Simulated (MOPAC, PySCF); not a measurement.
C11H12S, SMILES `CC1(C)C=CC=C1c1cccs1` (C–C–C–S torsion 179°), neutral singlet in the gas phase. 

Cartesian coordinates (Å):
```xyz
24

C     -1.3605     1.1579    -1.3503
C     -1.1801     0.6589     0.0917
C     -0.7241     1.7926     1.0228
C     -2.4758     0.0774     0.5927
C     -2.3163    -1.2269     0.8962
C     -0.9411    -1.6116     0.6318
C     -0.2410    -0.5413     0.1616
C      1.1599    -0.5464    -0.2046
C      2.0523    -1.6032    -0.1322
C      3.3575    -1.2766    -0.5706
C      3.4677     0.0289    -0.9782
S      1.9771     0.8593    -0.8271
H     -0.4186     1.5534    -1.7596
H     -2.1092     1.9642    -1.3839
H     -1.7008     0.3404    -2.0027
H      0.2447     2.2070     0.7049
H     -1.4610     2.6104     1.0177
H     -0.6182     1.4268     2.0546
H     -3.3901     0.6669     0.6790
H     -3.0841    -1.9011     1.2793
H     -0.5403    -2.6140     0.7898
H      1.7656    -2.5899     0.2322
H      4.1903    -1.9809    -0.5846
H      4.3459     0.5478    -1.3593
```
Charge 0, spin multiplicity 1.

All levels are single points at this geometry (PBE0-D3(BJ)/def2-SVP); Pople sets use spherical d functions. Orbital energies aren't observables, and empty levels follow the basis.

M06-2X/6-31G* in PySCF gives dipole (D) = 0.18.

Task: Estimate the dipole (D) from each of these levels: PBE-D3(BJ)/def2-TZVP in PySCF; ωB97X-D3(BJ)/def2-TZVP in PySCF; B3LYP/6-311+G** in PySCF; B3LYP/6-31G* in PySCF; B3LYP/LANL2DZ in PySCF; BP86/6-31G* in PySCF; SVWN5/6-31G* in PySCF; HF/3-21G in PySCF; HF/STO-3G in PySCF; AM1 in MOPAC; PM6 in MOPAC; PM7 in MOPAC.

Result: 
```csv
level,dipole (D)
PBE-D3(BJ)/def2-TZVP in PySCF,0.03
ωB97X-D3(BJ)/def2-TZVP in PySCF,0.15
B3LYP/6-311+G** in PySCF,0.07
B3LYP/6-31G* in PySCF,0.18
B3LYP/LANL2DZ in PySCF,0.20
BP86/6-31G* in PySCF,0.12
SVWN5/6-31G* in PySCF,0.11
HF/3-21G in PySCF,0.47
HF/STO-3G in PySCF,0.56
AM1 in MOPAC,0.57
PM6 in MOPAC,0.48
PM7 in MOPAC,0.57
```
